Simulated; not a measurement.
`F[SiH2]Cl` + CH₃NH₂ → `CN[SiH2]F` + HCl at 500 K and 1 bar (ligand exchange at the Si–Cl bond).

Computed with an electronic-structure code on PBE0-D4/def2-TZVP structures; ΔE is electronic, products minus reactants. CBS: MP2 limit from def2 TZ/QZ plus the TZ coupled-cluster correction, frozen cores. This one scheme is used for every species. One conformer a species, not always the lowest.

```csv
species,CCSD(T)/CBS energy (Eh),H − E (kJ/mol),S (J/(mol·K))
`F[SiH2]Cl`,-849.96195,83.3,315.2
CH₃NH₂,-95.75281,191.8,270.3
`CN[SiH2]F`,-485.32263,236.7,372.4
HCl,-460.38127,32.5,201.9
```

H − E and S are ideal-gas, rigid-rotor, harmonic terms from PBE0-D4/def2-TZVP, for one conformer and one mirror image of each species. 1 Eh = 2625.50 kJ/mol, R = 8.31446 J/(mol·K).

By hand: ΔE, ΔH, ΔS and ΔG.

ΔE = (-485.32263) + (-460.38127) − (-849.96195) − (-95.75281) = 0.01086 Eh = 28.5 kJ/mol. Δ(H − E) = 236.7 + 32.5 − 83.3 − 191.8 = -5.9, so ΔH = 22.6 kJ/mol. ΔS = 372.4 + 201.9 − 315.2 − 270.3 = -11.2 J/(mol·K). ΔG = 22.6 − 500 × (-11.2)/1000 = 28.2 kJ/mol.

By hand: the equilibrium constant, and the temperature at which ΔG would vanish if ΔH and ΔS stayed fixed.

log₁₀ K = −ΔG/(RT ln 10) = -2.9. ΔH and −TΔS have one sign here, so there is no such temperature.

The number of gas molecules stays the same, so ΔS is small and ΔH decides. A doubt of 5 kJ/mol in ΔE shifts log₁₀ K by 0.5 here. Other conformers and mirror images would add mixing entropy, several J/(mol·K) or more a flexible species. These are equilibria of isolated gas molecules and say nothing of rates. Largest T1 diagnostic: 0.011 (customary marks: 0.02 for closed shells, 0.045 for open ones).

ΔS is within the doubt of such terms, so its sign, and with it that verdict, could turn.

Wall-clock times of runs on species here (2 to 10 atoms): PBE0-D4/def2-TZVP relaxation (4 runs), 0.65 to 42 s each; PBE0-D4/def2-TZVP vibrational analysis (4 runs), 1.5 s to 3.2 min each. They ran on 2 threads of AMD EPYC 7R13 (where recorded). Some hosts were shared, so the times are rough. The program was a development build.
